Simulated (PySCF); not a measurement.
Species: [RuCp(CO)3]+, C₈H₅O₃Ru (charge +1 and singlet state).
Bonds: Ru1–C2, Ru1–C3, Ru1–C4, Ru1–C5, Ru1–C6, Ru1–C12, Ru1–C14, Ru1–C16, C2–C3, C2–C6, C3–C4, C4–C5, C5–C6, C12–O13, C14–O15, C16–O17. Hydrogens: H7 on C2; H8 on C3; H9 on C4; H10 on C5; H11 on C6.

NICS = −σ at a ghost point: NICS(0) at the centroid of the ring atoms, NICS(1) 1 Å to either side along the normal of their mean plane, zz for the tensor component along that normal. Level: GIAO PBE0/pcSseg-1 (def2-TZVP on Ru) (PySCF, non-relativistic apart from core potentials, gas phase) on the PBE0-D3(BJ)/def2-SVP geometry, one conformer. Atoms past krypton carry core potentials. Spin–orbit coupling is left out although an atom past zinc is present.

Ring bond lengths (Å), with Mayer bond orders in brackets: C2–C3 1.430 (1.12), C3–C4 1.421 (1.15), C4–C5 1.439 (1.09), C5–C6 1.418 (1.16), C6–C2 1.434 (1.10).

**Question.** What do the NICS probes read (ppm)?

**Answer.** 
| ring | type | NICS(0) | NICS(1), two faces | NICS(1)zz, two faces | rms pucker (Å) | centre to ring atoms, mean (Å) |
| --- | --- | --- | --- | --- | --- | --- |
| C2–C3–C4–C5–C6 | 5-membered carbocycle | -25.8 | -12.0 / -60.9 | -28.9 / -33.1 | 0.01 | 1.22 |

**Question.** What can be read from them?

**Answer.** 
- C2–C3–C4–C5–C6: mean NICS(1)zz -31.0 ppm, shielded. C2, C3, C4, C5, C6 have four or more neighbours; no verdict on aromaticity is drawn. The two faces differ by 4.2 ppm, so no symmetry operation interchanges them. NICS(0) lies 11 ppm above the mean NICS(1).

**Question.** At the first NICS(1) probe listed for ring C2–C3–C4–C5–C6, 1 Å off the ring, what do the in-plane components average?

**Answer.** The isotropic value is a third of the trace: (3 × -12.0 − (-28.9))/2 = -3.6 ppm.

**Question.** Give the inner angles of the rings.

**Answer.** 
- C2–C3–C4–C5–C6: C2 107.4°, C3 108.6°, C4 107.7°, C5 107.9°, C6 108.4°; sum 540.0° against 540° for a flat convex ring.

**Question.** What are the shieldings of the ring atoms and their hydrogens in the same run (means over atoms taken as equivalent)?

**Answer.** 
| atoms | environment | σ isotropic (ppm) |
| --- | --- | --- |
| C2 (×5) | carbon bonded to 2 C, Ru and H | 88.8 |
| H7 (×5) | hydrogen on carbon | 25.50 |

**Question.** How do the values depend on the level or the medium?

**Answer.** 
```csv
level,"NICS(0), C2–C3–C4–C5–C6","mean NICS(1)zz, C2–C3–C4–C5–C6"
"PBE0/pcSseg-1 (def2-TZVP on Ru), gas",-25.8,-31.0
"wB97X-D/pcSseg-1 (def2-TZVP on Ru), gas",-25.8,-29.8
```

The geometry is the same throughout.

Hardware: one thread of an AMD EPYC, shared host with 64 logical CPUs at a one-minute load of 59. Cost: 3.1 min of wall time (with the writing of density and orbital grids), 1.4 GiB resident at most. This is the whole shielding run at PBE0/pcSseg-1 (def2-TZVP on Ru), SCF included.
